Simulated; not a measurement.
The radium ion Ra10+, 78 electrons, occupied as [Xe] 4f14 5d10. Calculated with a radial shooting solver on a logarithmic mesh with Libxc functionals: scalar-relativistic Kohn-Sham, r2SCAN, spin-polarised, spherical densities, finite nucleus; meta-GGA in the generalised Kohn-Sham scheme; Fermi nuclear charge, rms radius 5.7211 fm.

Normalised radial functions P(r) = r R(r), r in bohr:

r               5s       5p
0.0006522   0.0930   0.0021
0.0009808   0.1230   0.0041
0.001475    0.1595   0.0080
0.002218    0.2005   0.0154
0.003362    0.2411   0.0297
0.005056    0.2659   0.0557
0.007604    0.2519   0.1013
0.01143     0.1654   0.1745
0.0172     -0.0178   0.2735
0.02586    -0.2629   0.3626
0.03889    -0.4051   0.3422
0.05895    -0.1793   0.0728
0.08864     0.3755  -0.3730
0.1333      0.5103  -0.4721
0.2005     -0.3353   0.2196
0.3015     -0.7730   0.7509
0.4533      0.4739  -0.1522
0.6817      1.4264  -1.2681
1.033       0.7899  -0.9762
1.554       0.1352  -0.2490
2.337       0.0052  -0.0168

5s: eigenvalue -377.05 eV, 4 radial nodes at r = 0.0167, 0.0680, 0.176, 0.402 bohr, <r> = 0.731 bohr, 90 % of the charge inside 1.03 bohr. 5p: eigenvalue -293.01 eV, 3 radial nodes at r = 0.0633, 0.181, 0.434 bohr, <r> = 0.818 bohr, 90 % of the charge inside 1.16 bohr.

Cost: the run behind this took 0.33 s of wall time on one thread (processor not recorded).
